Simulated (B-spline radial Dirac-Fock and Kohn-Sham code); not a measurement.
## Lr⁴⁺: input and output of one calculation

ΔSCF core binding energies without Breit or QED terms, calculated with a B-spline atomic structure program. Keys: rel is the Hamiltonian (dirac, or spin-free x2c and nr, where L3 and M5 stand for the whole 2p and 3d shells), method is hf or an exchange,correlation pair (spin-unpolarised, also for the hole states), nuc the nuclear model, radius_factor scales its radius, rmax is the box in bohr, h the logarithmic mesh step, order the B-spline order, points the quadrature points per cell, c_factor scales the speed of light, and damp, ndamp, maxit and tol steer the iteration. The run stops when the commutator error falls below 10·tol·max(1, Z/10), or the numerical noise floor, and the energy has settled to about 1e-8 Ha; the virial ratio is −V/T.

Input (task.json):

```json
{"items": [{"Z": 103, "q": 4, "cfg": [[1, 0, 2], [2, 0, 2], [2, 1, 6], [3, 0, 2], [3, 1, 6], [3, 2, 10], [4, 0, 2], [4, 1, 6], [4, 2, 10], [4, 3, 14], [5, 0, 2], [5, 1, 6], [5, 2, 10], [5, 3, 13], [6, 0, 2], [6, 1, 6]], "A": 266, "rrms": 5.9465, "do": "settings", "holes": ["K", "L3", "M5"],
  "settings": [{"rel": "dirac", "method": "hf", "nuc": "fermi", "radius_factor": 1.0, "rmax": 1.0, "h": 0.3, "order": 8, "points": 10, "c_factor": 1.0, "maxit": 86, "damp": 0.5, "ndamp": 3, "tol": 1e-08}]}]}
```

Command: `python xray2_run.py task.json out`

Ground-state iterations:

```
iter   energy (Ha)        error
   1   -37372.63936513  6.06e+00
   2   -37393.69407726  9.56e-01
   3   -37397.00437018  2.69e-01
   4   -37397.28350044  7.39e-02
   5   -37397.30573033  3.53e-02
   6   -37397.31012624  1.25e-03
   7   -37397.31013016  1.32e-05
   8   -37397.31013016  1.84e-06
   9   -37397.31013016  3.80e-08
```

The ground state converged in 9 iterations, with total energy -37397.31013 Ha, virial ratio 1.73677 and highest orbital energy 763.60 eV. ΔSCF binding energies: K (1s) 153549.9 eV, L3 (2p3/2) 21961.3 eV, M5 (3d5/2) 4441.8 eV.

**Question.** One setting is unsound. Which, and why?

**Answer.** rmax squeezes the outer orbitals. With the default settings (Dirac Hartree-Fock): The ground state converged in 11 iterations, with total energy -37703.96829 Ha, virial ratio 1.76047 and highest orbital energy -63.13 eV. ΔSCF binding energies: K (1s) 154113.7 eV, L3 (2p3/2) 22496.0 eV, M5 (3d5/2) 4941.4 eV.
